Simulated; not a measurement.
Cost and result for the atomization energy of C₂H₄F₂OSi, SMILES `F[C@@H]1CO[Si@H]1F` (10 atoms, 10 bonds).

```xyz
10

F    -1.783   -0.226    0.949
C    -0.425   -0.348    0.724
C     0.269    1.003    0.469
O     0.773    0.822   -0.880
Si    0.129   -0.688   -1.051
F     1.227   -1.818   -1.256
H     0.012   -0.924    1.541
H     1.103    1.212    1.142
H    -0.452    1.824    0.502
H    -0.854   -0.857   -2.141
```

The species carries charge 0 and has multiplicity 1. The structure was optimised at the PBE0-D4/def2-TZVP level. Program: an electronic-structure code. All runs use 4 threads of an Intel Xeon Platinum 8488C on a shared host. Times are those of one run each, without the atoms' runs, and a repeat can differ threefold. Electronic energies, without spin–orbit coupling; frozen cores. CCSD(T)/CBS adds CCSD(T) − MP2 in def2-TZVPP to the MP2 limit, and its time is that of the two runs behind it. T1 = 0.012. B3LYP takes the VWN-RPA correlation (the form of Gaussian; ORCA's B3LYP/G).

CCSD(T)/CBS is a level of theory with its own doubt, some kJ/mol a heavy atom from the limit and from the frozen cores, so smaller differences don't rank the functionals.

| level | functions | wall time |
| --- | --- | --- |
| PBE-D4/def2-TZVPP (with forces) | 253 | 1.8 s |
| PBE0-D4/def2-TZVPP | 253 | 2 s |
| r2SCAN-D4/def2-TZVPP (with forces) | 253 | 3 s |
| B3LYP-D4/def2-TZVPP (with forces) | 253 | 3.2 s |
| B2PLYP/def2-TZVPP | 253 | 4 s |
| ωB97X-V/def2-TZVPP | 253 | 4.8 s |
| ωB97M-V/def2-TZVPP (with forces) | 253 | 7 s |
| MP2/def2-QZVPP | 475 | 16 s |
| CCSD(T)/def2-TZVPP | 253 | 110 s |
| CCSD(T)/CBS(def2) | – | 2.1 min |

Q: What atomization energy does each give, and how far from CCSD(T)/CBS? (An estimate is asked.)

A: Computed: 
```json
{"level": "PBE-D4/def2-TZVPP (with forces)", "atomization (kJ/mol)": "4151.9", "difference from CCSD(T)/CBS": "95.6", "per bond": "9.6"}
{"level": "PBE0-D4/def2-TZVPP", "atomization (kJ/mol)": "4048.1", "difference from CCSD(T)/CBS": "-8.2", "per bond": "-0.8"}
{"level": "r2SCAN-D4/def2-TZVPP (with forces)", "atomization (kJ/mol)": "4062.8", "difference from CCSD(T)/CBS": "6.5", "per bond": "0.7"}
{"level": "B3LYP-D4/def2-TZVPP (with forces)", "atomization (kJ/mol)": "4026.5", "difference from CCSD(T)/CBS": "-29.8", "per bond": "-3.0"}
{"level": "B2PLYP/def2-TZVPP", "atomization (kJ/mol)": "4002.4", "difference from CCSD(T)/CBS": "-53.9", "per bond": "-5.4"}
{"level": "ωB97X-V/def2-TZVPP", "atomization (kJ/mol)": "4068.6", "difference from CCSD(T)/CBS": "12.3", "per bond": "1.2"}
{"level": "ωB97M-V/def2-TZVPP (with forces)", "atomization (kJ/mol)": "4065.3", "difference from CCSD(T)/CBS": "9.0", "per bond": "0.9"}
{"level": "MP2/def2-QZVPP", "atomization (kJ/mol)": "4135.2", "difference from CCSD(T)/CBS": "78.9", "per bond": "7.9"}
{"level": "CCSD(T)/def2-TZVPP", "atomization (kJ/mol)": "3938.5", "difference from CCSD(T)/CBS": "-117.8", "per bond": "-11.8"}
{"level": "CCSD(T)/CBS(def2)", "atomization (kJ/mol)": "4056.3", "difference from CCSD(T)/CBS": "0.0", "per bond": "0.0"}
```

In def2-TZVPP, CCSD(T) changes the Hartree–Fock value by +1045.0 kJ/mol (the triples alone add +69.2 kJ/mol) and MP2 changes it by +1170.9 kJ/mol; breaking electron pairs costs correlation energy, which Hartree–Fock lacks. From PBE to PBE0 (25 % exact exchange), in def2-TZVPP and without D4, the atomization energy moves by −100.5 kJ/mol: exact exchange takes away binding that semilocal exchange gives to molecules. The D4 term adds +32.3 kJ/mol with B3LYP and +16.7 kJ/mol with PBE0; it sums over pairs of atoms, weighted by their polarisabilities, and B3LYP, whose exchange is more repulsive, gets the larger term.
